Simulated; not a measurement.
`[CH3][GeH]` + `[CH3][In]([OH])[F]` → `C[O][In]([CH3])[F]` + `[GeH2]`  (substitution at a C–Ge bond)

Computed with an electronic-structure code on PBE0-D4/def2-TZVP structures; ΔE is electronic, products minus reactants. CBS: MP2 limit from def2 TZ/QZ plus the TZ coupled-cluster correction, frozen cores. DFT in def2-TZVPP. Elements past krypton have def2 core potentials. For Ge, In outer-core shells are correlated without core-valence functions, which leaves a few kJ/mol of doubt a bond. Scalar relativity is left out up to krypton. One conformer a species, not always the lowest.

```
             species  r2SCAN0-D4 energy (Eh)
        `[CH3][GeH]`             -2117.42167
`[CH3][In]([OH])[F]`              -405.76398
`C[O][In]([CH3])[F]`              -445.04469
            `[GeH2]`             -2078.10757
```

Problem. Work out ΔE.

Solution. ΔE = (-445.04469) + (-2078.10757) − (-2117.42167) − (-405.76398) = 0.03339 Eh = +87.7 kJ/mol. CCSD(T)/CBS gives +91.5 kJ/mol.

Largest T1 diagnostic among the species: 0.016.

Leaving LDA and LC-ωPBE aside and taking each functional with its dispersion term where it has one, the values, not all of them listed here, spread over 11.5 kJ/mol, from BHLYP-D4 to PBE-QIDH. In def2-TZVPP, CCSD(T) changes the Hartree–Fock value by +15.5 kJ/mol (the triples alone add +1.6 kJ/mol) and MP2 changes it by +25.5 kJ/mol.

Wall-clock times of runs on species here (3 to 11 atoms): BHLYP-D4/def2-TZVPP single point (4 runs), 0.55 to 3.2 s each; CCSD(T)/def2-TZVPP single point (4 runs), 1.2 s to 5.6 min each. They ran on 2 to 4 threads of AMD EPYC 7R13 or Arm Neoverse V2 (where recorded). Some hosts were shared with other jobs. The program was a development build.
